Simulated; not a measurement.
Results of a calculation; reference values are marked as such.
Zn V, 26 electrons, occupied as [Ar] 3d8.

Code: a radial shooting solver on a logarithmic mesh with Libxc functionals. Model: Dirac Kohn-Sham, LDA (Slater exchange, VWN5 correlation), spin-unpolarised, spherical densities, finite nucleus; open shells are shared between the two j in proportion to 2j + 1; Fermi nuclear charge, rms radius 3.9283 fm.

Energy parts (eV):
| part | energy |
|---|---|
| total | -48668.586 |
| kinetic | 49557.875 |
| electron-nucleus | -115777.724 |
| Hartree | 19369.819 |
| exchange-correlation | -1818.556 |

Orbitals (lengths in bohr, moments of r in powers of bohr; r(max) is where P^2 peaks; r(90%) holds 90 % of the orbital's charge):
| orbital | occ. | eigenvalue (eV) | <1/r> | r(max) | <r^2> | r(90%) | small-component weight |
|---|---|---|---|---|---|---|---|
| 1s1/2 | 2 | -9572.153 | 30.18 | 0.03296 | 0.003415 | 0.0900 | 1.17e-02 |
| 2s1/2 | 2 | -1224.043 | 6.608 | 0.1897 | 0.06052 | 0.351 | 2.23e-03 |
| 2p1/2 | 2 | -1087.289 | 6.573 | 0.1502 | 0.04726 | 0.321 | 2.22e-03 |
| 2p3/2 | 4 | -1063.476 | 6.416 | 0.1530 | 0.04879 | 0.326 | 2.18e-03 |
| 3s1/2 | 2 | -194.1580 | 2.122 | 0.5862 | 0.5226 | 1.01 | 5.12e-04 |
| 3p1/2 | 2 | -150.5334 | 2.002 | 0.5827 | 0.5613 | 1.06 | 4.67e-04 |
| 3p3/2 | 4 | -147.3311 | 1.964 | 0.5907 | 0.5772 | 1.08 | 4.57e-04 |
| 3d3/2 | 3.2 | -73.9391 | 1.672 | 0.5458 | 0.7432 | 1.29 | 3.47e-04 |
| 3d5/2 | 4.8 | -73.5076 | 1.663 | 0.5484 | 0.7506 | 1.29 | 3.44e-04 |

The highest occupied level is 3d5/2 at -73.508 eV. For comparison, the ionisation energy in NIST's Atomic Spectra Database is 83 eV (semi-empirical). In exact Kohn-Sham theory the highest level is minus the ionisation energy, but local and semilocal functionals leave it too shallow, through self-interaction and a potential that decays too fast; potentials with the right tail come closer. Summed over all electrons, <r^2> = 10.88 bohr^2, which gives a Langevin (diamagnetic) susceptibility term of -8.61 x 10^-6 cm^3/mol. The density falls to 0.001 e/bohr^3 at r = 2.40 bohr. The electron density at the nucleus is 2.494e+04 e/bohr^3.

Beside tabulated values, note that spin-unpolarised runs miss the spin-polarisation part of the exchange energy of open shells.

Timing: the calculation behind this needed 0.07 s (wall time) on one thread (processor not recorded).
